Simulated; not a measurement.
BH5O (SMILES B.O), charge 0, multiplicity 1, relaxed at each level with the program; harmonic frequencies from differences of analytic forces, average atomic masses, frozen cores.

```tsv
level	B1–H2 (Å)	B1–H3 (Å)	B1–H4 (Å)	B1–O5 (Å)	O5–H6 (Å)	O5–H7 (Å)	H2–B1–H3 (°)	H2–B1–H4 (°)	H2–B1–O5 (°)	dipole (D)
HF/def2-TZVPP	1.1969	1.2017	1.1969	1.7755	0.9428	0.9428	116.3	116.9	100.4	4.22
PBE/def2-TZVPP	1.2087	1.2147	1.2087	1.7123	0.9731	0.9731	115.5	115.9	101.6	4.38
r2SCAN/def2-TZVPP	1.2012	1.2074	1.2012	1.7107	0.9643	0.9643	115.6	116.1	101.6	4.39
B3LYP/def2-TZVPP	1.1979	1.2031	1.1979	1.7289	0.9642	0.9642	115.8	116.3	101.2	4.34
PBE0/def2-TZVPP	1.2033	1.2093	1.2033	1.6876	0.9617	0.9617	115.3	115.8	102.0	4.45
wB97X-V/def2-TZVPP	1.2042	1.2101	1.2042	1.7149	0.9633	0.9633	115.6	116.2	101.5	4.38
CCSD(T)/cc-pVDZ	1.2177	1.2239	1.2177	1.7417	0.9708	0.9708	115.8	116.4	101.2	4.41
```
